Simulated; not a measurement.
The numbers below are computed, except where a source is named.
All-electron atom: F7+ in 1s1 6d1 (not the ground configuration). Level of theory: scalar-relativistic Kohn-Sham, SCAN, spin-polarised, spherical densities, finite nucleus; open shells are filled with parallel spins first; meta-GGA in the generalised Kohn-Sham scheme; Fermi nuclear charge, rms radius 2.8976 fm (a radial shooting solver on a logarithmic mesh with Libxc functionals).

Normalised radial functions P(r) = r R(r), r in bohr:

```
   r/bohr * 1s up, o 6d up (the largest magnitude, 2.21, reaches the edge; | marks zero, & curves that meet)
  0.02312                             o           *
  0.02986                             o              *
  0.03889                             o                 *
  0.05023                             o                    *
  0.06541                             o                       *
  0.08449                             o                         *
   0.1091                             o                          *
   0.1421                             o                         *
   0.1836                             o                      *
    0.239                             |o                *
   0.3088                             |o           *
   0.3989                             | o    *
   0.5194                             | o*
   0.6709                             |* o
   0.8667                             *  o
    1.128                             *o
    1.458                            o*
    1.898                         o   *
    2.452                           o *
    3.167                             *  o
    4.124                             *   o
    5.327                           o *
    6.882                       o     *
    8.961                         o   *
    11.58                            o*
    15.07                             &
    19.47                             &
```

1s up: eigenvalue -1046.6 eV, 0 radial nodes, <r> = 0.167 bohr, 90 % of the charge inside 0.296 bohr. 6d up: eigenvalue -22.963 eV, 3 radial nodes at r = 1.30, 2.74, 4.97 bohr, <r> = 6.38 bohr, 90 % of the charge inside 8.79 bohr.

Run time: the run behind this took 0.06 s on one thread (processor not recorded).
